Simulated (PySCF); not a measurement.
## Electron correlation in Te (tellurium, neutral)

[Kr] 4d10 5s1 5p5, high-spin 3P determinant (an excited configuration). Computed with PySCF 2.14 in aug-cc-pwCVTZ-DK3, with scalar relativity by spin-free X2C-1e. Frozen: [Kr] 4d10; 6 electrons correlated.

| level | correlation energy (mhartree) |
| --- | --- |
| CCSD | -169.28 |
| (T) | -27.60 |
| CCSD(T) | -196.88 |

Diagnostics: T1 = 0.035, D1 = 0.0675, largest double amplitude 0.280.

T1 exceeds 0.03, a sign that the reference determinant is poor. A double-excitation amplitude exceeds 0.15, a sign of near-degeneracy.

Cost of the coupled-cluster step: of the order of 40 core-seconds, for 6 correlated electrons.
